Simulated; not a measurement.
Trend from Ac3+ to Lr3+: ionisation energy by Delta-SCF between NIST ground configurations, and size. All-electron calculation, non-relativistic Kohn-Sham, LDA (Slater exchange, Perdew-Wang correlation), spin-unpolarised, spherical densities, point nucleus. Program: a radial shooting solver on a logarithmic mesh with Libxc functionals.

species  configuration  IE (eV)  NIST (eV)       kind  -e(HOMO) (eV)  r at 0.001 e/bohr^3 (bohr)
Ac3+              [Rn]   46.171         45  semi-emp.    40.723 (6p)                        3.77
Th3+          [Rn] 5f1   35.554      28.65       exp.    28.461 (5f)                        3.72
Pa3+          [Rn] 5f2   37.502       30.9  semi-emp.    30.231 (5f)                        3.68
U3+           [Rn] 5f3   39.359         37       exp.    31.911 (5f)                        3.64
Np3+          [Rn] 5f4   41.144       33.8  semi-emp.    33.521 (5f)                        3.60
Pu3+          [Rn] 5f5   42.867       35.0  semi-emp.    35.073 (5f)                        3.56
Am3+          [Rn] 5f6   44.538       36.8  semi-emp.    36.575 (5f)                        3.53
Cm3+          [Rn] 5f7   46.163       37.7  semi-emp.    38.035 (5f)                        3.49
Bk3+          [Rn] 5f8   47.748       36.0  semi-emp.    39.457 (5f)                        3.46
Cf3+          [Rn] 5f9   49.296       37.7  semi-emp.    40.846 (5f)                        3.43
Es3+         [Rn] 5f10   50.812       38.8  semi-emp.    42.204 (5f)                        3.40
Fm3+         [Rn] 5f11   52.297       39.3  semi-emp.    43.535 (5f)                        3.37
Md3+         [Rn] 5f12   53.755       40.0  semi-emp.    44.840 (5f)                        3.34
No3+         [Rn] 5f13   55.188       41.5  semi-emp.    46.122 (5f)                        3.32
Lr3+         [Rn] 5f14   56.596       43.6  semi-emp.    47.382 (5f)                        3.29

Reference values: NIST Atomic Spectra Database (exp. = measured, semi-emp. = semi-empirical, theory = theoretical value adopted there). Relativity is left out here, which matters for elements this heavy. Spin polarisation and multiplet splitting are left out, so open shells lie too high by an amount that depends on their filling.

Beside tabulated values, note that spin-unpolarised runs miss the spin-polarisation part of the exchange energy of open shells.

Cost: 30 timed runs behind this took 0.16 to 0.19 s of wall time each (median 0.18 s), on one thread (processor not recorded).
